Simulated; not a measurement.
The cluster NaC4⁺. The state is a triplet with charge 1. Geometry r2SCAN-D4/def2-SVP; atoms count from 1.

```
atom   x (Å)   y (Å)   z (Å)
 Na1   1.182  -2.106   1.630
  C2  -0.773   1.377  -1.066
  C3   0.353   0.912  -0.414
  C4   0.198  -0.352   0.272
  C5  -0.959   0.168  -0.423
```

At PBE0-D4/def2-TZVP a broken-symmetry singlet of charge 1 lies 0.42 eV below the triplet, each at its own geometry. The structure comes from a short search, and lower isomers may exist.

(1) Estimate the Mulliken populations from the PBE0/def2-TZVP orbitals of the program.

(2) Where does the spin sit?

(3) And the Mayer bond orders between bonded heavy atoms (over 0.3)?

Answers

(1) 
```tsv
atom	charge (e)	spin (α − β)
Na1	0.98	0.00
C2	0.14	1.35
C3	0.07	-0.01
C4	-0.25	0.67
C5	0.07	-0.01
```
Mulliken values and Mayer orders depend strongly on the basis.

(2) Summed by element: Na 0.00, C 2.00, of 2 unpaired in all. Largest on single atoms: C2 1.35, C4 0.67, C5 -0.01.

(3) C2–C3 1.36 (1.38 Å); C2–C5 1.36 (1.38 Å); C3–C4 1.29 (1.45 Å); C3–C5 0.90 (1.51 Å); C4–C5 1.29 (1.45 Å).
